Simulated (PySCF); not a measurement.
One of the candidates below gave these computed data.

All candidates are C5H10Si2.

- Dipole: 0.42 D [CAM-B3LYP/def2-SVPD]
- Rotational structure: rotational constants A, B, C: 2.487, 1.618, 1.009 GHz [GFN2-xTB]
- UV, strongest line: among the 8 lowest singlet transitions: S7 at 7.26 eV (171 nm, f = 0.443) [TDDFT CAM-B3LYP/def2-SVPD]
- UV, first state: lowest singlet excitation: 5.79 eV (214 nm, f = 0.000) [TDDFT CAM-B3LYP/def2-SVPD]
- Polarisability: 108.3 au [CAM-B3LYP/def2-SVPD]
- Triplet: lowest triplet excitation (Tamm–Dancoff): 4.12 eV [TDA CAM-B3LYP/def2-SVPD]

The electronic properties come from PySCF, for the isolated species, density fitting. Levels stand in brackets. Geometry: GFN2-xTB; no solvent, vibrations or thermal averaging.

Task: Which candidate is it?
A. `CC1=C[SiH2]C=C[SiH2]1`
B. `C=C1C=CC[Si@H]1[SiH3]`
C. `[SiH3]CC1=CC=C[SiH2]1`

Result: A. It is `CC1=C[SiH2]C=C[SiH2]1`. Numbering: `[CH3:1][C:2]1=[CH:3][SiH2:4][CH:5]=[CH:6][SiH2:7]1`. Its formula, C5H10Si2, gives 3 degrees of unsaturation: 1 ring and 2 π bonds in the structure found. The optimised geometry has point group Cs and is an asymmetric top.

The others, at the same levels:
- `C=C1C=CC[Si@H]1[SiH3]` fails: its computed lowest singlet excitation is 5.51 eV (225 nm, f = 0.368) (against 5.79 eV), lowest triplet excitation (Tamm–Dancoff) is 3.15 eV (against 4.12 eV) and static isotropic polarisability is 114.6 au (against 108.3 au).
- `[SiH3]CC1=CC=C[SiH2]1` fails: its computed lowest singlet excitation is 4.08 eV (304 nm, f = 0.116) (against 5.79 eV), lowest triplet excitation (Tamm–Dancoff) is 2.47 eV (against 4.12 eV) and rotational constant A is 3.502 GHz (against 2.487 GHz).

Each candidate is one conformer, not necessarily the lowest. Dipoles, sizes and rotational constants follow the conformer. The torsions of the flexible species, by atom-mapped SMILES:
- `[SiH3:1][CH2:2][C:3]1=[CH:4][CH:5]=[CH:6][SiH2:7]1`: Si1–C2–C3–C4 -94°

Cost: 3 timed runs behind this (TDDFT CAM-B3LYP/def2-SVPD; inputs of 17 atoms) took 34 to 56 s of wall time each, on one thread of AMD EPYC 9R45 or Arm Neoverse V2 (where recorded). Some hosts were shared with other jobs, which can slow a run.
